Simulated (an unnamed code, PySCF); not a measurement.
C4H10Zn, SMILES C[CH2][Zn][CH2]C.

Geometry optimised at B3LYP-D3(BJ)/def2-SVP. The isomer is the one that the SMILES or the coordinates give; other isomers of the formula were not compared. The values are those of a single conformer.

Vertical ionisation energy (IE) and electron affinity (EA) in eV. Rows of orbital energies are one-electron estimates. Where ΔSCF, EOM or ADC give a negative EA the extra electron is unbound and the value depends on the basis.

```csv
level,IE,EA
"−ε(HOMO), −ε(LUMO), PBE0/def2-TZVP (PySCF)",(withheld),(withheld)
"ΔSCF, PBE0/def2-SVPD (unnamed code), final states of multiplicity 2 and 2",8.36,-1.12
```

Task: What belongs in the gaps? (Estimate from the structure and the level; the computed values follow.)

Result: 
- −ε(HOMO), −ε(LUMO), PBE0/def2-TZVP (PySCF), IE: 6.50
- −ε(HOMO), −ε(LUMO), PBE0/def2-TZVP (PySCF), EA: 0.01

Task: What vertical singlet–triplet gap does ΔSCF give with PBE0/def2-SVPD (unnamed code)? (An estimate is asked for; the answer gives what the named calculation found.)

Result: 4.89 eV (triplet above singlet where positive).
